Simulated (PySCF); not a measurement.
# Unknowns

Calculated, not measured (PySCF 2.14.0 with density-fitted response routines): GFN2-xTB structure, shielding tensors at PBE0/pcSseg-1 (GIAO). No solvent model, no relativistic terms, one averaged value for each set of equivalent atoms, single conformer.

Referencing at the same level of theory: TMS for ¹H and ¹³C. Splittings of carbon signals by F and P are missing where no couplings were computed. Where no couplings were computed, multiplicities follow the n + 1 count of equivalent neighbours, and m marks all less simple cases (inequivalent or close neighbours, rings, F or P nearby). Shifts are as computed. Against solution values, carbons near 30 ppm lie about +3 ppm off and those near 130 ppm about +5 ppm. Of 1211 compounds with measured shifts, 218 miss one by over three times the rms of a fit or turn the order of signals round; such compounds aren't used in these exercises. OH and NH positions are gas-phase values without hydrogen bonding to other molecules.

**Question.** C4H11O2P. ¹H NMR (400 MHz, computed): δ 2.15 (br s, 1H), 1.70 (m, 1H), 1.24 (m, 3H), 1.21 (m, 3H), 1.14 (m, 3H). ¹³C{¹H} NMR (computed): δ 38.2 (CH), 18.0 (CH3), 17.1 (CH3), 13.0 (CH3). Give a structure.

**Answer.** SMILES O[P@](C(C)C)(C)=O. 4 carbon signals for 4 carbons: no two carbons are equivalent. Carbon types of the structure: 1 × CH, 3 × CH3, leaving 1 H on heteroatoms. δC 38.2: sp3 CH bonded to P. δC 18.0, 17.1: methyl carbon; aliphatic region, no heteroatom directly attached. δH 2.15: hydrogen on an oxygen bonded to P; exchangeable, gas-phase position. δH 1.21, 1.14: hydrogen on a methyl carbon.

The shifts were computed for this structure.

**Question.** CH6FNSi. ¹H NMR (400 MHz, computed): δ 5.30 (m, 2H), 2.72 (s, 3H), -0.06 (br s, 1H). ¹³C{¹H} NMR (computed): δ 26.9 (CH3). What is it?

**Answer.** SMILES CN[SiH2]F. The formula gives 0 degrees of unsaturation. Carbon types of the structure: 1 × CH3, leaving 3 H on heteroatoms. δC 26.9: methyl carbon bonded to N; pulled downfield by the heteroatom. δH 5.30: hydrogen on a silicon bonded to F, N. δH 2.72: hydrogen on a methyl carbon bonded to N; its carbon carries N, an electronegative neighbour. δH -0.06: hydrogen on a nitrogen bonded to C, Si; exchangeable, gas-phase position.

Of two timed runs behind this (PBE0/pcSseg-1 NMR shielding; inputs of 10 to 18 atoms), the shorter took 5.1 s of wall time and the longer 44 s, on one thread of Arm Neoverse V2 or Intel Xeon Platinum 8259CL. The hosts were shared with other jobs.
